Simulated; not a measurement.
Reactions of C2HClF2 (`FC=C(F)Cl`).

Computed with an electronic-structure code on PBE0-D4/def2-TZVP structures; ΔE is electronic, products minus reactants. CBS: MP2 limit from def2 TZ/QZ plus the TZ coupled-cluster correction, frozen cores. This one scheme is used for every species. Double bonds are as drawn, so ΔE can hold a change between cis and trans. DFT in def2-TZVPP. def2 core potentials past Kr. For Br, I outer-core shells are correlated without core-valence functions, which leaves a few kJ/mol of doubt a bond. Scalar relativity is left out up to krypton.

```
                                 reaction  PBE0-D4 (eV)  B2PLYP (eV)
  `F/C=C(\F)Cl` + HI → `F/C=C(/F)I` + HCl         -0.06        -0.09
`F/C=C(\F)Cl` + HBr → `F/C=C(\F)Br` + HCl          0.00        -0.02
    `F/C=C(\F)Cl` + H₂ → `C=C(F)Cl` + H–F         -1.26        -1.29
    `F/C=C(\F)Cl` + H₂ → `F/C=C/Cl` + H–F         -1.12        -1.16
```

(1) Give the CCSD(T)/CBS values in the same order. (An estimate is asked.)

Largest T1 diagnostic: 0.012, for `F/C=C(\F)Cl`.

## Answers

(1) Computed: -0.15, -0.03, -1.37, -1.25 eV.

Wall times of runs on species here (2 to 6 atoms): PBE0-D4/def2-TZVPP single point (10 runs), 0.05 to 6.5 s each; CCSD(T)/def2-TZVPP single point (10 runs), 0.1 s to 4.1 min each. They ran on 2 threads of AMD EPYC 7R13 or Intel Xeon Platinum 8488C (where recorded). Some hosts were shared with other jobs. The program was a development build.
